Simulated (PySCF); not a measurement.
BFCl2, SMILES FB(Cl)Cl. Heavy atoms are numbered as in [B:1]([F:2])([Cl:3])[Cl:4].

Geometry optimised at ωB97X-D3(BJ)/def2-SVP.

These are PySCF with PBE/def2-TZVPD values and carry that method's errors.

Mulliken values depend strongly on the basis, most of all with diffuse functions as here. ESP charges are fitted to the potential on shells at 1.4 to 2.0 van der Waals radii. Atomic charges (e), one atom of each kind:

```
atom  ESP fit    IAO  Mulliken  meta-Löwdin
----  -------  -----  --------  -----------
B1       0.26   0.35      0.53         0.32
F2      -0.13  -0.27     -0.18        -0.24
Cl3     -0.07  -0.04     -0.18        -0.04
```
